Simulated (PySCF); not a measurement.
Atom-mapped SMILES (the numbers label the heavy atoms): `[C-:1]#[N+:2][ZnH:3]`; H(Xn) means a hydrogen on atom n.

Geometry: PBE0-D3(BJ)/def2-SVP; GIAO shifts from PySCF, gas phase, non-relativistic, averaged over equivalent atoms.

At PBE0/pcSseg-1 (84 basis functions, 5.5 s wall time on 1 thread of an Arm Neoverse V1, shared host):
```
 atoms  δ (ppm)
    C1    210.2
    N2    210.5
H(Zn3)     3.63
```

Scale: 13C (σref 184.41), 1H (σref 31.27) against TMS; 15N (σref 265.67) vs NH3 (reference shieldings calculated alike).

Problem. Estimate the result of repeating the calculation with CAM-B3LYP/pcSseg-2.

Solution. 
| atoms | δ at CAM-B3LYP/pcSseg-2 | change |
| --- | --- | --- |
| C1 | 209.9 | -0.3 |
| N2 | 219.8 | +9.3 |
| H(Zn3) | 3.59 | -0.04 |

δ = σ(ref) − σ, references computed at the same level: 13C (182.55 ppm) and 1H (31.34 ppm) vs TMS; NH3 for 15N (261.83 ppm).

The largest change is at N2 (isocyanide nitrogen). Cost: 159 basis functions, 8.3 s wall time on 1 thread of an Arm Neoverse V1, shared host.

Experimental scales use liquid or dissolved standards, which lie at an offset from isolated NH3 (liquid NH3: subtract about 20 ppm). Unscaled 15N shifts of sp2 nitrogen come out 20 to 40 ppm too high even then.
